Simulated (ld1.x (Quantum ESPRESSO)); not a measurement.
# Li (Z = 3) ultrasoft: all-electron and pseudo phase curves

* Element: lithium
* Generator: ld1.x (Quantum ESPRESSO) 7.5
* Type: ultrasoft
* Functional: BP86
* Relativity: scalar-relativistic
* Frozen core: none
* Valence charge: 3
* Reference configuration: 1s2 2s0.5 2p0.5
* Partial waves: 1s (bound): rcut 0.90, rcutus 1.00 bohr; 2s (bound): rcut 0.90, rcutus 1.00 bohr; 2p (bound): rcut 3.95, rcutus 4.75 bohr; 2p channel at 0.9 Ry: rcut 3.95, rcutus 4.75 bohr
* Local potential: all-electron potential smoothed inside 1.75 bohr (lloc = -1)
* Core correction: none
* Augmentation charge: built from norm-conserving waves at rcut, not smoothed further

The phase is arctan(r·u′/u) with u = r·R(r), unwrapped; energies in Ry, scanned from -6 to 5 Ry. A pole is an energy at which the radial function vanishes at the test radius. The pseudo phase is shifted by a multiple of π to meet the all-electron one at the reference energy, and phase errors are pseudo minus all-electron; the curves can meet again beyond the range given. Levels narrower than the energy grid can be missing from the lists of poles.

```tsv
channel	radius (bohr)	reference energy (Ry)	poles, all-electron	poles, pseudo	unbroken range about the reference energy with phases within 0.05 rad	phase error 1 Ry above the reference energy (rad)
s	5.18	-0.24	-0.07, 1.36, 3.66	0.04, 1.64, 4.22	not even at the reference energy	+0.812
p	5.18	-0.11	0.11, 1.32, 3.31	0.11, 1.93, 2.13	not even at the reference energy	+0.635
```

A Bessel basis up to 400 Ry misses an occupied level by 1.12 Ry, so cutoffs and ghosts were not judged. The potential misses its own reference levels by up to 0.8 eV.

Phases in the p channel:

```csv
E (Ry),all-electron,pseudo
-6.00,1.491,1.491
-5.48,1.487,1.487
-4.96,1.483,1.483
-4.44,1.478,1.478
-3.92,1.471,1.471
-3.40,1.464,1.464
-2.88,1.454,1.454
-2.36,1.441,1.440
-1.84,1.422,1.421
-1.32,1.392,1.391
-0.80,1.328,1.326
-0.28,0.985,0.958
0.24,-1.715,-1.693
0.76,-4.184,-2.836
1.28,-4.699,-4.520
1.80,-4.878,-4.673
2.32,-7.208,-7.877
2.84,-7.771,-7.937
3.36,-7.861,-8.039
3.88,-7.938,-8.690
4.40,-8.215,-10.736
4.92,-10.763,-10.903
```

The calculation behind this needed 0.92 s on one thread (processor not recorded).
